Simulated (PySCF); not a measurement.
Isomers of C4H12AlN.

All values: wB97X-D/def2-SVPD (PySCF) at PBE0-D3(BJ)/def2-SVP geometries, gas phase, one conformer each. Core orbitals are frozen in the response; Δα² is half the sum of the squared differences of the principal polarisabilities.

Question: Rank by polarisability anisotropy Δα, highest first.
A. `[CH3:1]/[CH:2]=[CH:3]/[CH2:4][AlH2-:5][NH3+:6]` with C2–C3–C4–Al5 97°, C3–C4–Al5–N6 -47°
B. `[CH3:1]/[CH:2]=[CH:3]\[CH2:4][AlH2-:5][NH3+:6]` with C2–C3–C4–Al5 95°, C3–C4–Al5–N6 -40°
C. `[CH3:1][N@H+:2]([AlH3-:3])[CH:4]1[CH2:5][CH2:6]1` with C1–N2–C4–C5 -149°
D. `[CH3:1][CH2:2][CH2:3][N:4]([CH3:5])[AlH2:6]` with C1–C2–C3–N4 -67°, C2–C3–N4–C5 169°

Answer: A (5.21 Å³), B (4.20 Å³), D (2.83 Å³), C (2.30 Å³).

Question: Rank by HOMO energy, highest first.
A. `[NH3+:1][AlH2-:2][CH:3]1[CH2:4][CH2:5][CH2:6]1` with N1–Al2–C3–C4 -132°, Al2–C3–C4–C5 -96°, C3–C4–C5–C6 -21°, C4–C5–C6–C3 21°, Al2–C3–C6–C5 96°
B. `[CH3:1]/[CH:2]=[CH:3]\[CH2:4][AlH2-:5][NH3+:6]` with C2–C3–C4–Al5 95°, C3–C4–Al5–N6 -40°
C. `[CH2:1]=[CH:2][CH2:3][N@@H+:4]([CH3:5])[AlH3-:6]` with C1–C2–C3–N4 112°, C2–C3–N4–C5 67°

Answer: B (-7.93 eV), A (-8.35 eV), C (-9.26 eV).

Question: Rank by vertical ionisation energy (ΔSCF), lowest first.
A. `[CH3:1]/[CH:2]=[CH:3]/[CH2:4][AlH2-:5][NH3+:6]` with C2–C3–C4–Al5 97°, C3–C4–Al5–N6 -47°
B. `[CH3:1][CH2:2][CH2:3][N:4]([CH3:5])[AlH2:6]` with C1–C2–C3–N4 -67°, C2–C3–N4–C5 169°
C. `[NH3+:1][AlH2-:2][CH:3]1[CH2:4][CH2:5][CH2:6]1` with N1–Al2–C3–C4 -132°, Al2–C3–C4–C5 -96°, C3–C4–C5–C6 -21°, C4–C5–C6–C3 21°, Al2–C3–C6–C5 96°

Answer: A (7.97 eV), B (8.26 eV), C (8.46 eV).

All values together:

| SMILES | μ (D) | HOMO (eV) | LUMO (eV) | α (Å³) | Δα (Å³) | ΔSCF removal energy (eV) |
| --- | --- | --- | --- | --- | --- | --- |
| C[N@H+]([AlH3-])C1CC1 | 5.47 | -9.19 | 1.72 | 13.02 | 2.30 | – |
| C=CC[N@@H+](C)[AlH3-] | 5.51 | -9.26 | 1.09 | 13.69 | 4.00 | – |
| C/C=C/[CH2][AlH2-][NH3+] | 4.26 | -7.89 | 1.41 | 14.01 | 5.21 | 7.97 |
| C/C=C\[CH2][AlH2-][NH3+] | 4.23 | -7.93 | 1.39 | 13.80 | 4.20 | 8.01 |
| CCC[N](C)[AlH2] | 1.12 | -8.23 | 0.88 | 12.99 | 2.83 | 8.26 |
| [NH3+][AlH2-][CH]1CCC1 | 5.43 | -8.35 | 1.13 | 12.99 | 2.33 | 8.46 |

Conformers: `[CH3:1][N@H+:2]([AlH3-:3])[CH:4]1[CH2:5][CH2:6]1` with C1–N2–C4–C5 -149°; `[CH2:1]=[CH:2][CH2:3][N@@H+:4]([CH3:5])[AlH3-:6]` with C1–C2–C3–N4 112°, C2–C3–N4–C5 67°; `[CH3:1]/[CH:2]=[CH:3]/[CH2:4][AlH2-:5][NH3+:6]` with C2–C3–C4–Al5 97°, C3–C4–Al5–N6 -47°; `[CH3:1]/[CH:2]=[CH:3]\[CH2:4][AlH2-:5][NH3+:6]` with C2–C3–C4–Al5 95°, C3–C4–Al5–N6 -40°; `[CH3:1][CH2:2][CH2:3][N:4]([CH3:5])[AlH2:6]` with C1–C2–C3–N4 -67°, C2–C3–N4–C5 169°; `[NH3+:1][AlH2-:2][CH:3]1[CH2:4][CH2:5][CH2:6]1` with N1–Al2–C3–C4 -132°, Al2–C3–C4–C5 -96°, C3–C4–C5–C6 -21°, C4–C5–C6–C3 21°, Al2–C3–C6–C5 96°.

A dash marks a removal energy that wasn't run or isn't settled.

Run times: 6 timed runs behind this (TDDFT wB97X-D/def2-SVPD; inputs of 18 atoms) took 80 s to 4 min of wall time each (median 2.4 min), on one thread (processor not recorded).
